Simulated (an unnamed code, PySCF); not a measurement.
Energy difference R1 → P1 + P2, each structure at its B3LYP-D3(BJ)/def2-TZVP stationary point, reached from a drawn start (curvature not checked).
P1, CrH2O2 (SMILES [OH][Cr][OH]) (charge 0, multiplicity 5):
```json
[
 {"atom": "Cr", "x (Å)": "-0.0004", "y (Å)": "-0.2956", "z (Å)": "-0.4747"},
 {"atom": "O", "x (Å)": "1.7339", "y (Å)": "-0.1258", "z (Å)": "0.0145"},
 {"atom": "H", "x (Å)": "2.1916", "y (Å)": "-0.5603", "z (Å)": "0.7393"},
 {"atom": "O", "x (Å)": "-1.7344", "y (Å)": "0.0692", "z (Å)": "-0.1063"},
 {"atom": "H", "x (Å)": "-2.1907", "y (Å)": "0.9125", "z (Å)": "-0.1727"}
]
```
R1, CrH3O3 (SMILES [OH][Cr]([OH])[OH]) (charge 0, multiplicity 4, Z-matrix in Å and degrees):
```
Cr
O 1 1.7812
H 2 0.9638 1 122.21
O 1 1.7812 2 120.74 3 98.67
H 4 0.9638 1 122.22 2 -98.48
O 1 1.7845 2 119.55 3 -77.21
H 6 0.9644 1 120.66 2 -91.94
```
P2: OH (SMILES [OH]), charge 0, multiplicity 2.

P less R. No zero-point or thermal terms; open shells are unrestricted; no spin–orbit coupling. One arrangement of each flexible species, with no search for the lowest. The spin states of the d-block species are the ones drawn and need not be the lowest.

Frozen-core correlation throughout. CBS(a, b) extrapolates the correlation energy as X⁻³ and adds the Hartree–Fock energy of set b.

Run with the unnamed code (Gaussian orbitals); PySCF for the D3/D4 terms. Each number belongs to the level named beside it.

```json
[
 {"level": "PBE/def2-TZVPP", "reaction energy (kcal/mol)": "99.10"},
 {"level": "revPBE/def2-TZVPP", "reaction energy (kcal/mol)": "92.51"},
 {"level": "r2SCAN-D3(BJ)/def2-TZVPP", "reaction energy (kcal/mol)": "91.48"},
 {"level": "r2SCAN-D4/def2-TZVPP", "reaction energy (kcal/mol)": "91.49"},
 {"level": "PBE0/def2-TZVPP", "reaction energy (kcal/mol)": "85.40"},
 {"level": "B2PLYP-D3(BJ)/def2-TZVPP", "reaction energy (kcal/mol)": "88.64"},
 {"level": "MP2/CBS(def2-TZVPP, def2-QZVPP)", "reaction energy (kcal/mol)": "86.66"},
 {"level": "CCSD(T)/def2-SVP", "reaction energy (kcal/mol)": "75.45"},
 {"level": "CCSD(T)/def2-TZVPP", "reaction energy (kcal/mol)": "…"}
]
```

Q: Complete the blanks.

A: 
- CCSD(T)/def2-TZVPP, reaction energy (kcal/mol): 83.08

The unnamed code is a program for electronic structure.
